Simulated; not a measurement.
All-electron atom: Cl3+ in [Ne] 3s2 3p2.

Method: Dirac Kohn-Sham, PBEsol, spin-unpolarised, spherical densities, point nucleus; open shells fill j = l - 1/2 first; computed with a radial shooting solver on a logarithmic mesh with Libxc functionals.

Energy parts (eV):
| part | energy |
|---|---|
| total | -12460.194 |
| kinetic | 12526.190 |
| electron-nucleus | -29147.217 |
| Hartree | 4871.486 |
| exchange-correlation | -710.654 |

Orbitals (lengths in bohr, moments of r in powers of bohr; <r^-3> diverges for s and p1/2):
orbital,occ.,eigenvalue (eV),<r>,<r^-3>,<r^4>,small-component weight
1s1/2,2,-2792.938,0.09106,-,0.0003213,3.65e-03
2s1/2,2,-296.9539,0.4437,-,0.09849,5.75e-04
2p1/2,2,-237.4958,0.4043,-,0.08832,5.54e-04
2p3/2,4,-235.7918,0.4066,101.7,0.09008,5.50e-04
3s1/2,2,-58.7497,1.396,-,7.774,1.11e-04
3p1/2,2,-45.1536,1.514,-,11.51,9.48e-05
3p3/2,0,-44.9688,1.519,11.10,11.65,9.43e-05
3d3/2,0,-25.9333,1.818,0.7212,28.60,5.62e-05
3d5/2,0,-25.9219,1.819,0.7182,28.65,5.61e-05
4s1/2,0,-20.2678,3.287,-,210.9,3.37e-05

The highest occupied level is 3p1/2 at -45.154 eV. For comparison, the ionisation energy in NIST's Atomic Spectra Database is 53.2 eV (semi-empirical). In exact Kohn-Sham theory the highest level is minus the ionisation energy, but local and semilocal functionals leave it too shallow, through self-interaction and a potential that decays too fast; potentials with the right tail come closer. Summed over all electrons, <r^2> = 11.49 bohr^2, which gives a Langevin (diamagnetic) susceptibility term of -9.1 x 10^-6 cm^3/mol.

Beside tabulated values, note that spin-unpolarised runs miss the spin-polarisation part of the exchange energy of open shells.

Time and hardware: the run behind this needed 0.07 s of wall time on one thread (processor not recorded).
